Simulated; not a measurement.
`OBC(F)Cl` + `[SiH3][SiH2]S` → `OB([SiH3])C(F)Cl` + `[SiH3]S`  (redistribution)

Calculated with an electronic-structure code (gas phase, PBE0-D4/def2-TZVP geometries, no zero-point term in ΔE). CCSD(T)/CBS adds triple-zeta CCSD(T) − MP2 to the extrapolated MP2 energy (def2 sets, frozen cores). Functionals use def2-TZVPP. B3LYP here is the variant with VWN-RPA as its local correlation; programs differ in this. One conformer a species, not always the lowest.

| level | ΔE (kcal/mol) | difference from CCSD(T)/CBS |
| --- | --- | --- |
| PBE-D4 | 8.3 | 0.3 |
| r2SCAN-D4 | 8.1 | 0.1 |
| PBE0-D4 | 8.5 | 0.5 |
| B3LYP-D4 | 7.7 | -0.3 |
| ωB97X-V | 7.6 | -0.4 |
| ωB97M-V | 7.3 | -0.7 |
| B2PLYP | 7.8 | -0.2 |
| PBE | 8.4 | 0.4 |
| r2SCAN | 8.1 | 0.1 |
| PBE0 | 8.7 | 0.7 |
| B3LYP | 7.9 | -0.1 |
| HF/def2-TZVPP | 7.7 | -0.3 |
| MP2/def2-TZVPP | 7.6 | -0.4 |
| SCS-MP2/def2-TZVPP | 7.3 | -0.7 |
| CCSD/def2-TZVPP | 7.5 | -0.5 |
| CCSD(T)/def2-TZVPP | 7.4 | -0.6 |
| HF/def2-QZVPP | 7.7 | -0.3 |
| MP2/def2-QZVPP | 7.9 | -0.1 |
| SCS-MP2/def2-QZVPP | 7.6 | -0.4 |
| HF/CBS(def2) | 7.8 | -0.2 |
| MP2/CBS(def2) | 8.2 | 0.2 |
| CCSD/CBS(def2) | 8.0 | 0.0 |
| CCSD(T)/CBS | 8.0 | 0 |

Largest T1 diagnostic among the species: 0.013.

CCSD(T)/CBS has its own doubt, a few kJ/mol and more with outer-core shells, so smaller differences from it don't rank the levels.

Wall-clock times of runs on species here (6 to 11 atoms): PBE-D4/def2-TZVPP single point (4 runs), 1.5 to 3 s each on 2 to 4 threads; PBE0-D4/def2-TZVP vibrational analysis (3 runs), 28 s to 2.3 min each on 2 threads. They ran on Arm Neoverse V1 or Arm Neoverse V2 (where recorded). Some hosts were shared, and the program was a development build.
